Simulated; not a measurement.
Mt, configuration [Rn] 5f14 6d6 7s2 7d1 (a chosen configuration; the ground configuration is not known).

All-electron calculation, scalar-relativistic Kohn-Sham, BLYP, spin-polarised, spherical densities, finite nucleus; open shells are filled with parallel spins first (spin-orbit coupling, left out, can overturn this in heavy ions); Fermi nuclear charge, rms radius 6.02 fm (estimated from 0.836 A^(1/3) + 0.57 fm). Program: a radial shooting solver on a logarithmic mesh with Libxc functionals.

Energy parts (hartree):
total: -43590.6646
kinetic: 56381.4939
electron-nucleus: -114968.8051
Hartree: 15645.6152
exchange-correlation: -648.9686

Orbitals (lengths in bohr, moments of r in powers of bohr; r(90%) holds 90 % of the orbital's charge):
| orbital | occ. | eigenvalue (hartree) | <1/r> | <r> | r(90%) |
|---|---|---|---|---|---|
| 1s down | 1 | -6559.380 | 174.5 | 0.01033 | 0.0196 |
| 1s up | 1 | -6559.380 | 174.5 | 0.01033 | 0.0196 |
| 2s up | 1 | -1317.576 | 41.22 | 0.04335 | 0.0685 |
| 2s down | 1 | -1317.572 | 41.22 | 0.04335 | 0.0685 |
| 2p up | 3 | -1009.294 | 30.22 | 0.04306 | 0.0708 |
| 2p down | 3 | -1009.290 | 30.22 | 0.04306 | 0.0708 |
| 3s up | 1 | -350.3999 | 14.80 | 0.1129 | 0.167 |
| 3s down | 1 | -350.3982 | 14.79 | 0.1129 | 0.167 |
| 3p up | 3 | -267.7943 | 11.81 | 0.1216 | 0.182 |
| 3p down | 3 | -267.7926 | 11.81 | 0.1216 | 0.182 |
| 3d up | 5 | -214.6048 | 10.68 | 0.1120 | 0.173 |
| 3d down | 5 | -214.6017 | 10.68 | 0.1120 | 0.173 |
| 4s up | 1 | -98.48578 | 6.478 | 0.2410 | 0.344 |
| 4s down | 1 | -98.48203 | 6.478 | 0.2410 | 0.344 |
| 4p up | 3 | -71.72275 | 5.346 | 0.2683 | 0.386 |
| 4p down | 3 | -71.71943 | 5.345 | 0.2683 | 0.386 |
| 4d up | 5 | -51.46916 | 4.792 | 0.2770 | 0.408 |
| 4d down | 5 | -51.46520 | 4.792 | 0.2770 | 0.408 |
| 4f up | 7 | -32.22858 | 4.439 | 0.2639 | 0.402 |
| 4f down | 7 | -32.22478 | 4.439 | 0.2639 | 0.402 |
| 5s up | 1 | -24.84633 | 3.055 | 0.4785 | 0.673 |
| 5s down | 1 | -24.83728 | 3.055 | 0.4785 | 0.673 |
| 5p up | 3 | -16.01622 | 2.523 | 0.5508 | 0.780 |
| 5p down | 3 | -16.00823 | 2.523 | 0.5508 | 0.780 |
| 5d up | 5 | -8.75135 | 2.145 | 0.6251 | 0.902 |
| 5d down | 5 | -8.74350 | 2.146 | 0.6249 | 0.901 |
| 6s up | 1 | -4.38745 | 1.355 | 1.000 | 1.41 |
| 6s down | 1 | -4.35251 | 1.363 | 0.9961 | 1.40 |
| 6p up | 3 | -2.13915 | 1.039 | 1.258 | 1.80 |
| 5f up | 7 | -2.09624 | 1.677 | 0.7768 | 1.18 |
| 5f down | 7 | -2.07968 | 1.683 | 0.7731 | 1.18 |
| 6p down | 3 | -2.07542 | 1.047 | 1.251 | 1.79 |
| 7s up | 1 | -0.50865 | 0.5061 | 2.507 | 3.62 |
| 6d up | 5 | -0.47248 | 0.6882 | 1.865 | 2.82 |
| 7s down | 1 | -0.45429 | 0.4887 | 2.587 | 3.77 |
| 6d down | 1 | -0.39706 | 0.6784 | 1.907 | 2.92 |
| 7d up | 1 | -0.02355 | 0.1176 | 10.16 | 15.2 |

The highest occupied level is 7d up at -0.641 eV. The density falls to 0.001 e/bohr^3 at r = 4.32 bohr. The spin density at the nucleus is -0.5 e/bohr^3 (1s -0.5, 2s -9.0, 3s 3.4, 4s 5.8, 5s -0.1, 6s -126.8, 7s 126.7). Summed over all electrons, <r^2> = 189.4 bohr^2, which gives a Langevin (diamagnetic) susceptibility term of -150 x 10^-6 cm^3/mol. Spin moment in Bohr magnetons: 5. The electron density at the nucleus is 3.076e+07 e/bohr^3 (large components only).

Cost: the run behind this took 0.6 s of wall time on one thread of Arm Neoverse N1. The host was shared, so the time is rough.
